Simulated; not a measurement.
Reaction (ligand exchange at a B–C bond): `OBC(F)Cl` + `[NH2][AlH2]` → `OB[NH][AlH2]` + `FCCl`

Gas-phase electronic energies from the program, PBE0-D4/def2-TZVP geometries. CCSD(T)/CBS is the MP2 limit (def2-TZVPP, def2-QZVPP) plus CCSD(T) − MP2 in def2-TZVPP, frozen cores. This one scheme is used for every species. Each species was taken in one conformer, which may not be the lowest.

`OBC(F)Cl`:

Cartesian coordinates in Å:
```
O -0.471 1.659 0.010
B -0.241 0.512 -0.643
C 0.382 -0.720 0.143
F 0.804 -0.354 1.399
Cl -0.957 -1.892 0.299
H -0.196 1.623 0.934
H -0.522 0.425 -1.799
H 1.200 -1.252 -0.343
```

`[NH2][AlH2]`:

Z-matrix (Å, degrees):
```
N
Al 1 1.766
H 1 1.007 2 124.9
H 1 1.007 2 124.9 3 180.0
H 2 1.583 1 117.9 3 -180.0
H 2 1.583 1 117.9 3 0.0
```

`OB[NH][AlH2]`:

Cartesian coordinates in Å:
```
O 1.064 -1.238 -1.008
B 1.254 0.003 -0.475
N 0.244 0.704 0.250
Al -1.422 0.176 0.627
H 0.187 -1.606 -0.853
H 2.335 0.493 -0.648
H 0.546 1.612 0.577
H -2.385 1.116 1.451
H -1.822 -1.259 0.080
```

`FCCl`:

```xyz
5

F    -0.024   -1.349    0.156
C    -0.011   -0.025   -0.132
Cl    0.135    0.929    1.347
H    -0.951    0.247   -0.612
H     0.852    0.198   -0.759
```

```tsv
species	CCSD(T)/CBS(def2) energy (Eh)
`OBC(F)Cl`	-699.43644
`[NH2][AlH2]`	-299.14566
`OB[NH][AlH2]`	-399.80663
`FCCl`	-598.81139
```

Q: Work out ΔE.

A: ΔE = (-399.80663) + (-598.81139) − (-699.43644) − (-299.14566) = -0.03592 Eh = -22.5 kcal/mol.

Largest T1 diagnostic among the species: 0.013.

In def2-TZVPP, CCSD(T) changes the Hartree–Fock value by +2.4 kcal/mol (the triples alone add +0.3 kcal/mol) and MP2 changes it by +1.9 kcal/mol. From r2SCAN to r2SCAN0 (25 % exact exchange), in def2-TZVPP and without D4, ΔE moves by −1.0 kcal/mol. Leaving LDA and LC-ωPBE aside and taking each functional with its dispersion term where it has one, the values, not all of them listed here, spread over 2.4 kcal/mol, from BHLYP-D4 to revPBE-D4.

Wall-clock times of runs on species here (5 to 9 atoms): revPBE-D4/def2-TZVPP single point (4 runs), 0.55 to 2.5 s each on 2 to 4 threads; LC-wPBE/def2-TZVPP single point (4 runs), 0.7 to 3.1 s each on 2 to 4 threads; PBE0-D4/def2-TZVP relaxation (3 runs), 10 to 39 s each on 2 threads; PBE0-D4/def2-TZVP vibrational analysis (4 runs), 9.5 s to 2.3 min each on 2 to 4 threads. They ran on Arm Neoverse V1 or Arm Neoverse V2 (where recorded). Some hosts were shared with other jobs. The program was a development build.
